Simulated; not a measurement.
`FC[SiH]([SiH3])S`. Charge 0, multiplicity 1.

Cartesian coordinates in Å:
```
F 1.946 -0.255 -1.611
C 1.503 0.762 -0.772
Si 0.390 0.021 0.577
Si -1.424 -1.121 -0.357
S -0.291 1.739 1.674
H 0.956 1.494 -1.375
H 2.378 1.260 -0.343
H 1.206 -0.878 1.438
H -2.403 -1.428 0.722
H -2.083 -0.252 -1.368
H -1.000 -2.394 -0.997
H -1.178 1.050 2.411
```

Q: What are the harmonic wavenumbers in cm⁻¹ at PBE0-D4/def2-TZVP (finite differences of forces, unscaled)? (Estimate.)

A: the program gave: 38, 89, 99, 110, 127, 162, 280, 403, 481, 499, 540, 656, 675, 754, 776, 843, 892, 933, 935, 1060, 1242, 1310, 1465, 2202, 2213, 2226, 2233, 2713, 3045, 3101.

Q: Is this a minimum?

A: Yes, all 30 modes are real.

Q: Give the ideal-gas thermochemistry at 298.15 K and 1 bar (rigid rotor, harmonic oscillator; point group C1, symmetry number 1).

A: Zero-point energy 192.0 kJ/mol; H(298) − E = 219.0 kJ/mol; entropy 405.2 J/(mol·K), of which translation 169.2, rotation 120.3, vibration 115.6; G(298) − E = 98.2 kJ/mol. Modes under 100 cm⁻¹ are hindered rotations or soft bends, so the harmonic entropy is rough.

Q: And at 400, 500, 600, 800 and 1000 K?

A: 
```csv
T (K),H − E (kJ/mol),S (J/mol/K),G − E (kJ/mol)
400,234.0,448.5,54.7
500,250.9,486.0,7.9
600,269.4,519.6,-42.4
800,310.0,578.0,-152.3
1000,354.5,627.5,-273.0
```

Q: Rotational constants (cm⁻¹)?

A: 0.07447, 0.05766, 0.03513.

Wall times of runs on this molecule (12 atoms): PBE0-D4/def2-TZVP relaxation, 75 s; PBE0-D4/def2-TZVP vibrational analysis, 3.3 min. They ran on 4 threads of Arm Neoverse V2. The hosts were shared with other jobs. The program was a development build.
